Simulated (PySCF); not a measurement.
A survey of ¹⁷O NMR shifts

[PySCF 2.14: GFN2-xTB geometry; σ from GIAO-PBE0/pcSseg-1; one conformer; no solvent model; no relativistic terms; equivalent nuclei averaged]

Shieldings were converted by a linear fit to measured shifts: ¹⁷O (scatter 10.7 ppm rms, 12.2 ppm with the 3 outliers that the fit left out vs liquid water, solution or neat liquid). Occasional misses reach two or three times the rms, and more in compound classes unlike the fitted ones.

**Question.** Give the ¹⁷O shifts of `O=C[Si@H]([SiH3])[SiH2][SiH2]O[SiH3]`, `C[C@@H]1CC[C@@](C)(C(=O)F)C1`, `ClC[SiH]1OCCCO1`, `FC(F)(F)OC1(O[SiH3])CC1`, `CCO/C(=C/Cl)O[SiH3]`, `CC/C=C(\C(=O)F)C(C)C`, `O=C[Si]([SiH3])([SiH3])[SiH2]O[SiH3]`.

**Answer.** 
```csv
compound,environment,δ (ppm)
[O:1]=[CH:2][Si@H:3]([SiH3:4])[SiH2:5][SiH2:6][O:7][SiH3:8],O1: carbonyl oxygen,761.9
[O:1]=[CH:2][Si@H:3]([SiH3:4])[SiH2:5][SiH2:6][O:7][SiH3:8],O7: oxygen bonded to 2 Si,-15.2
C[C@@H]1CC[C@@](C)(C(=O)F)C1,carbonyl oxygen,371.5
ClC[SiH]1OCCCO1,"oxygen bonded to C, Si, in a 6-membered ring (×2)",5.8
[F:1][C:2]([F:3])([F:4])[O:5][C:6]1([O:7][SiH3:8])[CH2:9][CH2:10]1,O5: ether oxygen,102.6
[F:1][C:2]([F:3])([F:4])[O:5][C:6]1([O:7][SiH3:8])[CH2:9][CH2:10]1,"O7: oxygen bonded to C, Si",16.6
[CH3:1][CH2:2][O:3]/[C:4](=[CH:5]/[Cl:6])[O:7][SiH3:8],O3: ether oxygen,86.8
[CH3:1][CH2:2][O:3]/[C:4](=[CH:5]/[Cl:6])[O:7][SiH3:8],"O7: oxygen bonded to C, Si",58.5
CC/C=C(\C(=O)F)C(C)C,carbonyl oxygen,376.5
[O:1]=[CH:2][Si:3]([SiH3:4])([SiH3:5])[SiH2:6][O:7][SiH3:8],O1: carbonyl oxygen,821.3
[O:1]=[CH:2][Si:3]([SiH3:4])([SiH3:5])[SiH2:6][O:7][SiH3:8],O7: oxygen bonded to 2 Si,-47.7
```

Run times: 7 timed runs behind this (PBE0/pcSseg-1 NMR shielding; inputs of 17 to 23 atoms) took 51 s to 2.4 min of wall time each (median 97 s), on one thread of various AMD EPYC, Arm Neoverse and Intel Xeon processors (where recorded). Some hosts were shared with other jobs.
